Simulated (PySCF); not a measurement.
Si(CF3)(OH)3 (CH₃F₃O₃Si), SMILES FC(F)([Si](O)(O)O)F. Heavy atoms are numbered as in [OH:1][Si:2]([OH:3])([OH:4])[C:5]([F:6])([F:7])[F:8]. Hydrogens are named by the atom that carries them.

Coordinates come from a PBE0-D3(BJ)/def2-SVP optimisation. One conformer was computed; it need not be the lowest.

Calculation: M06-2X/def2-TZVP run with PySCF.

Atomic charges (e), one atom of each kind:

```
atom     meta-Löwdin    IAO
-------  -----------  -----
O1 (OH)        -0.76  -0.81
Si2             1.52   1.66
C5              0.53   0.52
F6             -0.29  -0.30
H on O1         0.37   0.39
```

**Question.** Give the Mayer and Wiberg (Löwdin basis) orders of the bonds. (The exact figures need the calculation; the answer reports its results.)

**Answer.** 
```tsv
bond	Mayer	Wiberg
O1–Si2	1.23	1.68
Si2–O3	1.23	1.68
Si2–O4	1.23	1.68
Si2–C5	0.90	0.90
C5–F6	1.06	1.76
C5–F7	1.06	1.76
C5–F8	1.06	1.76
```
